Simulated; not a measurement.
One start relaxed at several levels (unnamed code in def2-TZVPD with def2 ECPs; the program runs unrestricted): [RuCl4]−, multiplicity 2.

```xyz
5

Ru    -0.0140     0.0143     0.0113
Cl    -0.0407     0.0113     2.4409
Cl     2.3601    -0.0914    -0.7647
Cl    -1.1481     2.0299    -0.8624
Cl    -1.1573    -1.9641    -0.8250
```
Charge -1, spin multiplicity 2.

Bonds are judged by distance (1.2 times the sum of covalent radii, 1.32 for bridging hydrogen, 1.5 where pieces are held stiffly; atoms across a flat four-ring of two O, N, S or halogen bridges, and doubly bridged s-block atoms, are not joined).

The multiplicity alone is fixed; the levels may sit in different spatial states.

```csv
level,first stationary point,lowering from it (kcal/mol),final structure,point group,Cl–Ru bonds (Å),lowest mode (cm⁻¹),"rough cost (core-s, shared machine)"
r2SCAN,minimum,0.0,"same bonds, four-coordinate with largest angles of 148° and 125°",C2v,2.248 to 2.290,22,3000
B3LYP (VWN5),minimum,0.0,"same bonds, four-coordinate with largest angles of 142° and 109°",C2v,2.256 to 2.315,60,2000
PBE0,minimum,0.0,"same bonds, four-coordinate with largest angles of 144° and 108°",C2v,2.226 to 2.286,53,2000
```

Spin–orbit coupling is left out, which matters for heavy atoms.
r2SCAN: At this level the state lies 15.6 kcal/mol above the end found at multiplicity 4.
r2SCAN: <S²> is 1.29 against 0.75 for a pure state, so the energy is that of a mixture of spin states.
B3LYP (VWN5): At this level the state lies 9.92 kcal/mol above the end found at multiplicity 4.
B3LYP (VWN5): At the end point <S²> = 0.76.
PBE0: At this level the state lies 12.2 kcal/mol above the end found at multiplicity 4.
PBE0: At the end point <S²> = 0.79.
